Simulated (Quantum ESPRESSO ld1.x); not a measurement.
The numbers below are computed, except where a source is named.
Species: Am80+. Configuration: [Ne] 3s2 3p3 (the NIST ground configuration). Level of theory: scalar-relativistic Kohn-Sham, LDA (Slater exchange, VWN5 correlation), spin-polarised, spherical densities, point nucleus; open shells are filled with parallel spins first (ld1.x of Quantum ESPRESSO 7.5).

Radial electron density D(r) = 4 pi r^2 rho(r):

```
   r/bohr * D(r) (the largest magnitude, 163, reaches the edge; | marks zero)
  0.00138 |            *
 0.001712 |                *
 0.002125 |                    *
 0.002617 |                         *
 0.003247 |                              *
  0.00403 |                                    *
 0.004962 |                                        *
 0.006159 |                                            *
 0.007644 |                                             *
 0.009411 |                                            *
  0.01168 |                                          *
   0.0145 |                                       *
  0.01799 |                                     *
  0.02215 |                                        *
  0.02749 |                                               *
  0.03412 |                                                     *
  0.04201 |                                                      *
  0.05214 |                                             *
  0.06471 |                               *
  0.07967 |                    *
  0.09888 |                 *
   0.1227 |                 *
   0.1523 |            *
   0.1875 |      *
   0.2327 | *
   0.2888 *
   0.3556 *
   0.4414 *
```

D(r) has 3 maxima, at r = 0.00789, 0.0385, 0.111 bohr, and minima at 0.0173, 0.100 bohr, inside which lie 1.90, 10.76 electrons.

The calculation behind this took 0.7 s of wall time on one thread (processor not recorded).
